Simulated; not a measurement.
The numbers below are computed, except where a source is named.
Isoelectronic series with 5 electrons, each ion in its NIST ground configuration. Code: a radial shooting solver on a logarithmic mesh with Libxc functionals. Model: scalar-relativistic Kohn-Sham, PBEsol, spin-polarised, spherical densities, point nucleus; open shells are filled with parallel spins first (spin-orbit coupling, left out, can overturn this in heavy ions). Total energies (hartree) and mean radii <r> (bohr):

Cf93+: configuration [He] 2s2 2p1; E (hartree) -15251.6219; 2p up 0.04734; 2s down 0.05042; 2s up 0.05039; 1s down 0.01233
Fm95+: configuration [He] 2s2 2p1; E (hartree) -16028.1736; 2p up 0.04617; 2s down 0.04882; 2s up 0.04879; 1s down 0.01193
No97+: configuration [He] 2s2 2p1; E (hartree) -16838.4901; 2p up 0.04505; 2s down 0.04725; 2s up 0.04722; 1s down 0.01154
Rf99+: configuration [He] 2s2 2p1; E (hartree) -17685.0084; 2p up 0.04396; 2s down 0.04572; 2s up 0.04570; 1s down 0.01116
Sg101+: configuration [He] 2s2 2p1; E (hartree) -18570.5352; 2p up 0.04291; 2s down 0.04423; 2s up 0.04420; 1s down 0.01078
Hs103+: configuration [He] 2s2 2p1; E (hartree) -19498.3313; 2p up 0.04190; 2s down 0.04276; 2s up 0.04274; 1s down 0.01041
Ds105+: configuration [He] 2s2 2p1; E (hartree) -20472.2213; 2p up 0.04093; 2s down 0.04132; 2s up 0.04130; 1s down 0.01005

Cost: 7 timed runs behind this took 0.09 to 3.6 s of wall time each (median 0.1 s), on one thread of Intel Xeon Platinum 8375C. The hosts were shared, so the times are rough.
